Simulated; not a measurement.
Relaxation of In2Cl4 (start arrangement: direct bond, ends eclipsed). Method: B3LYP (VWN5)-D3(BJ)/def2-TZVP with def2 ECPs, restricted.

Input:
```yaml
crystal:
  periodic: [false, false, false]
  atoms:
    - { symbol: In, position_ang: [0.0, 0.0, -1.42] }
    - { symbol: In, position_ang: [0.0, 0.0, 1.42] }
    - { symbol: Cl, position_ang: [2.1131, 0.0, -2.64] }
    - { symbol: Cl, position_ang: [-2.1131, 0.0, -2.64] }
    - { symbol: Cl, position_ang: [2.1131, 0.0, 2.64] }
    - { symbol: Cl, position_ang: [-2.1131, 0.0, 2.64] }
basis:
  gaussian: { orbitals: def2-TZVP }
hamiltonian:
  xc: b3lyp5
  dispersion: d3bj
magnetization:
  spin_polarized: false
relax:
  f_tol: 0.004
  max_steps: 150
  escape_saddle: false
```

Output:

```
[...]
integrals: 0.29 GiB planned
1982 factors; their error is unknown
mean field: 2.40 GiB planned
mean field evaluation 1: about -60436.0462 eV, gradient 3.7e1 eV
mean field evaluation 2: about -60425.2522 eV, gradient 7.5e1 eV
mean field evaluation 4: about -60439.8798 eV, gradient 2.1e0 eV
mean field evaluation 8: about -60439.8919 eV, gradient 6.1e-2 eV
mean field evaluation 16: about -60440.0822 eV, gradient 3.5e-5 eV
mean field -60440.08220584 eV, -2221.1320533055 hartree, gradient 1.6e-5 eV, S^2 0.000000; 0 other end points of the search recorded, 0 dependent functions left out
the calculation of the forces begins
reference -60440.08254873 eV, -2221.1320659065 hartree; 55, 55 occupied and 193, 193 virtual orbitals, 1982 factors
relax step   1: F+E_penalty+E_count = -60440.51203298 eV  Δ(F+E_penalty+E_count) = +0.000e0 eV  max|allowed force component| = 9.728e-1 eV/Å  Δτ_max = 0.0000 Å  (30 SCF iters, accepted)
these checks for a lower state are left out or cut short: starts, cluster_reference, orbital_swaps, neighbouring_geometries, increment
integrals: 0.30 GiB planned
1982 factors; their error is unknown
mean field: 2.39 GiB planned
mean field -60440.20909689 eV, -2221.1367164657 hartree, gradient 1.6e-5 eV, S^2 0.000000; 0 other end points of the search recorded, 0 dependent functions left out
the calculation of the forces begins
reference -60440.20943107 eV, -2221.1367287466 hartree; 55, 55 occupied and 193, 193 virtual orbitals, 1982 factors
relax step   2: F+E_penalty+E_count = -60440.68167061 eV  Δ(F+E_penalty+E_count) = -1.696e-1 eV  max|allowed force component| = 4.065e-1 eV/Å  Δτ_max = 0.1888 Å  (35 SCF iters, accepted)
these checks for a lower state are left out or cut short: starts, cluster_reference, orbital_swaps, neighbouring_geometries, increment
integrals: 0.29 GiB planned
1982 factors; their error is unknown
mean field: 2.37 GiB planned
mean field evaluation 32: about -60440.3246 eV, gradient 6.3e-4 eV
mean field -60440.32460874 eV, -2221.1409614477 hartree, gradient 1.7e-5 eV, S^2 0.000000; 0 other end points of the search recorded, 0 dependent functions left out
the calculation of the forces begins
reference -60440.32494703 eV, -2221.1409738795 hartree; 55, 55 occupied and 193, 193 virtual orbitals, 1982 factors
relax step   3: F+E_penalty+E_count = -60440.77734405 eV  Δ(F+E_penalty+E_count) = -9.567e-2 eV  max|allowed force component| = 3.309e-2 eV/Å  Δτ_max = 0.0986 Å  (31 SCF iters, accepted)
these checks for a lower state are left out or cut short: starts, cluster_reference, orbital_swaps, neighbouring_geometries, increment
integrals: 0.29 GiB planned
1982 factors; their error is unknown
mean field: 2.37 GiB planned
mean field -60440.32624807 eV, -2221.1410216919 hartree, gradient 1.7e-5 eV, S^2 0.000000; 0 other end points of the search recorded, 0 dependent functions left out
the calculation of the forces begins
reference -60440.32658660 eV, -2221.1410341327 hartree; 55, 55 occupied and 193, 193 virtual orbitals, 1982 factors
relax step   4: F+E_penalty+E_count = -60440.77771598 eV  Δ(F+E_penalty+E_count) = -3.719e-4 eV  max|allowed force component| = 2.574e-3 eV/Å  Δτ_max = 0.0050 Å  (33 SCF iters, accepted)
integrals: 0.29 GiB planned
1982 factors; their error is unknown
mean field: 2.37 GiB planned
mean field -60440.32624807 eV, -2221.1410216919 hartree, gradient 1.8e-5 eV, S^2 0.000000; 1 other end points of the search recorded, 0 dependent functions left out
the calculation of the forces begins
reference -60440.32658660 eV, -2221.1410341327 hartree; 55, 55 occupied and 193, 193 virtual orbitals, 1982 factors
Total energy: -60440.77805452 eV, -2221.1576252727 hartree
Atom 0 at    -0.000000     0.000000    -1.387607 Å, force    -0.000000     0.000000     0.002574 eV/Å
Atom 1 at     0.000000     0.000000     1.387607 Å, force    -0.000000    -0.000000    -0.002574 eV/Å
Atom 2 at     1.961640     0.000000    -2.661122 Å, force     0.000034    -0.000000     0.000395 eV/Å
Atom 3 at    -1.961640    -0.000000    -2.661122 Å, force    -0.000034     0.000000     0.000395 eV/Å
Atom 4 at     1.961640    -0.000000     2.661122 Å, force     0.000034     0.000000    -0.000395 eV/Å
Atom 5 at    -1.961640     0.000000     2.661122 Å, force    -0.000034    -0.000000    -0.000395 eV/Å
Dipole moment:     0.000000    -0.000000     0.000000 e Å
```

Vibrations at the relaxed geometry, end of the output:

```
the calculation of the forces begins
reference -60440.32662937 eV, -2221.1410357046 hartree; 55, 55 occupied and 193, 193 virtual orbitals, 1982 factors
WARN: phonons: modes at or below zero, which the zero-point energy, F, S and C_V leave out: 1, the lowest at -11.91 cm⁻¹ …
Total energy: -60440.77805452 eV, -2221.1576252727 hartree
Atom 0 at     0.000000     0.000000    -1.387607 Å, force    -0.000000     0.000000     0.002573 eV/Å
Atom 1 at     0.000000     0.000000     1.387607 Å, force    -0.000000    -0.000000    -0.002573 eV/Å
Atom 2 at     1.961639     0.000000    -2.661122 Å, force     0.000034    -0.000000     0.000395 eV/Å
Atom 3 at    -1.961639     0.000000    -2.661122 Å, force    -0.000034     0.000000     0.000395 eV/Å
Atom 4 at     1.961639     0.000000     2.661122 Å, force     0.000034     0.000000    -0.000395 eV/Å
Atom 5 at    -1.961639     0.000000     2.661122 Å, force    -0.000034    -0.000000    -0.000395 eV/Å
Dipole moment:     0.000000    -0.000000     0.000000 e Å
Vibrations: -11.91 30.50 56.47 60.89 81.06 88.96 92.60 152.44 335.59 359.22 360.06 366.90 cm⁻¹, zero-point energy 0.123035 eV
```

Outcome: the network of the start is kept, and the end is planar, 5 bonds (4 Cl with 1 neighbour, 2 In with 3 neighbours), SMILES [Cl][In]([Cl])[In]([Cl])[Cl]; not proven a minimum (small imaginary modes left: 12i cm⁻¹). Spin–orbit coupling is left out, which matters for heavy atoms. Another start of this set ends 0.99 kcal/mol lower at this level (three-dimensional, 5 bonds (4 Cl with 1 neighbour, 2 In with 3 neighbours); that end against this one: another conformation, Cl–In–In–Cl torsions 90° against 0/180°; D2d). Bonds are judged by distance (1.2 times the sum of covalent radii, 1.32 for bridging hydrogen, 1.5 where pieces are held stiffly; atoms across a flat four-ring of two O, N, S or halogen bridges, and doubly bridged s-block atoms, are not joined).
